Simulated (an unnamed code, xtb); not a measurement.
**Redistribution: CH2BrF + CBrCl2F → CH2ClF + CBr2ClF**

Species: CH2BrF (bromofluoromethane) `FCBr`, singlet; CBrCl2F (bromodichlorofluoromethane) `FC(Cl)(Cl)Br`, singlet; CH2ClF (chlorofluoromethane) `FCCl`, singlet; CBr2ClF (dibromochlorofluoromethane) `FC(Cl)(Br)Br`, singlet. The partners trade Br for Cl; both sit on C, so the bond types are kept.

Shapes, held fixed at every level: PBE0-D4/def2-TZVP. Programs: unnamed code, xtb 6.7.1. The zero-point and thermal change to 298 K, harmonic and unscaled (PBE0-D4/def2-TZVP), is +0.3 kJ/mol.

**What was measured.** Tabulated heats of formation (Active Thermochemical Tables): CH2BrF -212.4; CBrCl2F -240.0; CH2ClF -263.7; CBr2ClF -187.4 kJ/mol, which give ΔH(298 K) = +1.3 kJ/mol.

```csv
level,kind,ΔH (kJ/mol),computed − measured,core time (all species)
GFN2-xTB,semi-empirical,+12.6,+11.3,–
HF/def2-TZVPP,Hartree–Fock,+4.2,+2.9,–
SPW92/def2-TZVPP,LDA,+3.3,+2.0,7.4 s
r2SCAN0-D4/def2-TZVPP,global hybrid,+3.2,+1.9,30 s
wB97X-V/def2-TZVPP,range-separated hybrid,+2.5,+1.2,45 s
B2PLYP/def2-TZVPP,double hybrid,+2.0,+0.7,30 s
CCSD/def2-SVP,coupled cluster or CI,+5.0,+3.7,–
CCSD(T)/def2-TZVPP,coupled cluster or CI,+1.7,+0.4,9.4 min
```

Nearest: CCSD(T)/def2-TZVPP (+0.4); farthest: GFN2-xTB (+11.3). 7 of 8 levels lie within 10 kJ/mol. Relativity is left out for Br. Outer-core shells of Br are correlated, in sets that cover them unevenly. Core time is wall time times threads, on shared x86 and Arm servers, and rough.

Timing: 43 timed runs behind this, on 1 to 4 threads of various AMD EPYC, Arm Neoverse and Intel Xeon processors (where recorded). Among them: PBE0-D4/def2-TZVP vibrational analysis in the unnamed code (4 runs, 5 atoms), 9.5 to 84 s each on 2 to 4 threads. Each time covers all that its run computed. Some hosts were shared, and the unnamed code was a development build.
